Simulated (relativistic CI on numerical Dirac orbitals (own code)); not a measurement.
**Energy levels of Cn XLIV**

Computed by Dirac-Coulomb-Breit CI, KLI orbitals optimised for each configuration, model QED (radiative potential, 1s self-energy scaled to tabulated hydrogen-like ionisation energies up to Z = 110 and extrapolated), unscaled Slater integrals (own radial code, finite nucleus).

Configurations in the expansion (outside the closed core [Kr] 4d10 4f14): 5s²5p⁶5d, 5s²5p⁶5f, 5s²5p⁵5d², 5s²5p⁶5g, 5s²5p⁵5d5f, 5s²5p⁶6s, 5s5p⁶5d², 5s²5p⁵5d5g, 5s²5p⁶6p, 5s5p⁶5d5f, 5s²5p⁶6d, 5s²5p⁵5d6s, 5s5p⁶5d5g, 5s²5p⁶6f, 5s²5p⁵5d6p, 5s²5p⁶7s, 5s²5p⁶6g, 5s²5p⁶7p, 5s5p⁶5f6s, 5s²5p⁵5d6d, 5p⁶5d³, 5p⁵5d⁴, 5p⁵5d³5f, 5p⁶5d5f², 5p⁶5f³, 5p⁵5d²5f², 5p⁶5f²5g, 5p⁵5d5f³, 5p⁶5f²6s, 5s5p⁶5f², 5s5p⁵5f³. Double excitations out of closed p, d and f shells are left out; levels of such configurations are missing from the list, as are those of other unlisted configurations, and high levels can miss mixing partners. These lack a partner that the ground configuration has and come out too high: 5s²5p⁵5d5g, 5s²5p⁵5d6s, 5s²5p⁵5d6p, 5s²5p⁵5d6d, 5s²5p⁶6p.

The lowest level is 5s²5p⁶5d ²D3/2, with 100 % of that term; Hund's rules for 5s²5p⁶5d give ²D with J = 3/2, in agreement.

| No. | Configuration | Term | J | E (Ry) | % | Next component (%) | Landé g |
| --- | --- | --- | --- | --- | --- | --- | --- |
| 1 | 5s²5p⁶5d | ²D | 3/2 | 0.0000 | 100 |  | 0.794 |
| 2 | 5s²5p⁶5d | ²D | 5/2 | 3.0833 | 100 |  | 1.196 |
| 3 | 5s²5p⁵5d² | ⁴D° | 3/2 | 12.0391 | 37 | 26 ⁴F° | 0.959 |
| 4 | 5s²5p⁵5d² | ⁴D° | 1/2 | 12.1573 | 80 | 18 ²P° | 0.164 |
| 5 | 5s²5p⁵5d² | ⁴F° | 5/2 | 12.2925 | 33 | 24 ²D° | 1.011 |
| 6 | 5s²5p⁵5d² | ²G° | 7/2 | 12.3744 | 34 | 28 ⁴G° | 1.023 |
| 7 | 5s²5p⁵5d² | ²P° | 3/2 | 12.9061 | 34 | 20 ⁴P° | 1.326 |
| 8 | 5s²5p⁵5d² | ⁴D° | 5/2 | 14.9222 | 47 | 23 ⁴P° | 1.290 |
| 9 | 5s²5p⁵5d² | ⁴G° | 9/2 | 15.1318 | 69 | 19 ²G° | 1.172 |
| 10 | 5s²5p⁵5d² | ⁴F° | 7/2 | 15.1872 | 41 | 34 ⁴D° | 1.254 |
| 11 | 5s²5p⁵5d² | ⁴D° | 3/2 | 15.3259 | 46 | 34 ²D° | 1.099 |
| 12 | 5s²5p⁵5d² | ⁴P° | 5/2 | 15.3444 | 36 | 36 ²F° | 1.198 |
| 13 | 5s²5p⁵5d² | ²H° | 11/2 | 15.4192 | 73 | 27 ⁴G° | 1.136 |
| 14 | 5s²5p⁵5d² | ²G° | 7/2 | 15.4682 | 45 | 31 ²F° | 1.069 |
| 15 | 5s²5p⁵5d² | ²S° | 1/2 | 15.5965 | 35 | 30 ⁴P° | 1.626 |
| 16 | 5s²5p⁵5d² | ²F° | 7/2 | 15.7668 | 32 | 31 ²G° | 1.137 |
| 17 | 5s²5p⁵5d² | ⁴D° | 5/2 | 15.7946 | 45 | 41 ²D° | 1.241 |
| 18 | 5s²5p⁵5d² | ⁴S° | 3/2 | 15.8781 | 37 | 29 ²D° | 1.456 |
| 19 | 5s²5p⁵5d² | ²G° | 9/2 | 15.9406 | 65 | 20 ²H° | 1.099 |
| 20 | 5s²5p⁵5d² | ²F° | 5/2 | 16.4904 | 68 | 18 5s²5p⁶5f ²F° | 0.875 |
| 21 | 5s²5p⁵5d² | ²D° | 3/2 | 16.8551 | 46 | 25 ⁴F° | 0.867 |
| 22 | 5s²5p⁵5d² | ²P° | 1/2 | 17.2236 | 75 | 19 ⁴D° | 0.645 |
| 23 | 5s²5p⁵5d² | ⁴G° | 11/2 | 18.1934 | 73 | 27 ²H° | 1.219 |
| 24 | 5s²5p⁵5d² | ²F° | 7/2 | 18.3574 | 42 | 33 ⁴D° | 1.218 |
| 25 | 5s²5p⁵5d² | ²D° | 5/2 | 18.3721 | 53 | 19 ⁴P° | 1.212 |
| 26 | 5s²5p⁵5d² | ⁴F° | 9/2 | 18.5098 | 50 | 43 ²G° | 1.203 |
| 27 | 5s²5p⁵5d² | ²P° | 1/2 | 18.7668 | 59 | 27 ²S° | 1.116 |
| 28 | 5s²5p⁵5d² | ²F° | 7/2 | 19.0669 | 40 | 29 ⁴D° | 1.193 |
| 29 | 5s²5p⁵5d² | ²P° | 3/2 | 19.3860 | 57 | 22 ²D° | 1.284 |
| 30 | 5s²5p⁶5f | ²F° | 5/2 | 19.4485 | 73 | 12 5s²5p⁵5d² ²F° | 0.898 |
| 31 | 5s²5p⁵5d² | ²P° | 3/2 | 20.1368 | 55 | 17 ²D° | 1.289 |
| 32 | 5s²5p⁵5d² | ²D° | 5/2 | 20.3636 | 51 | 15 ²F° | 1.136 |
| 33 | 5s²5p⁶5f | ²F° | 7/2 | 20.4139 | 63 | 16 5s²5p⁵5d² ²F° | 1.133 |
| 34 | 5s²5p⁶6s | ²S | 1/2 | 25.3489 | 100 |  | 1.997 |
| 35 | 5s²5p⁶6p | ²P° | 1/2 | 29.5283 | 99 |  | 0.661 |
| 36 | 5s²5p⁵5d5f | ⁴G | 5/2 | 30.1209 | 87 | 10 ²F | 0.614 |
| 37 | 5s²5p⁵5d5f | ⁴G | 7/2 | 30.6122 | 44 | 32 ⁴H | 0.887 |
| 38 | 5s²5p⁵5d5f | ²I | 11/2 | 30.6407 | 46 | 34 ⁴I | 0.971 |
| 39 | 5s²5p⁵5d5f | ⁴F | 3/2 | 30.8332 | 33 | 25 ²D | 0.871 |
| 40 | 5s²5p⁵5d5f | ⁴H | 9/2 | 30.8452 | 33 | 29 ²H | 0.922 |
| 41 | 5s²5p⁵5d5f | ⁴D | 1/2 | 30.8731 | 66 | 30 ²P | 0.275 |
| 42 | 5s²5p⁵5d5f | ²D | 5/2 | 30.9160 | 30 | 29 ⁴F | 1.034 |
| 43 | 5s²5p⁵5d5f | ²F | 7/2 | 31.0894 | 31 | 27 ²G | 1.036 |
| 44 | 5s²5p⁵5d² | ⁴G° | 5/2 | 31.2596 | 48 | 39 ²F° | 0.756 |
| 45 | 5s²5p⁵5d5f | ⁴F | 3/2 | 31.2686 | 70 | 15 ⁴D | 0.589 |

Energies count from the lowest computed level; ° marks odd parity.

The mean weight of the leading LS term, summed over parents, in these 45 levels is 55 %, and that of the leading jj configuration (from the same eigenvectors) 95 %, so jj coupling describes them better and the LS labels are nominal.

At this charge energies of transitions that change n are usually good to better than 1 %, and those within a shell (Δn = 0) to a few per cent.

LS names give the leading component of a level, which can be under half, so a name can repeat, a term be missing and a line seem to break the LS rules.

Cost: the calculation behind this took 20 s of wall time on one thread of Intel Xeon Platinum 8259CL (Skylake/Cascade Lake). The host was shared, so the time is rough.
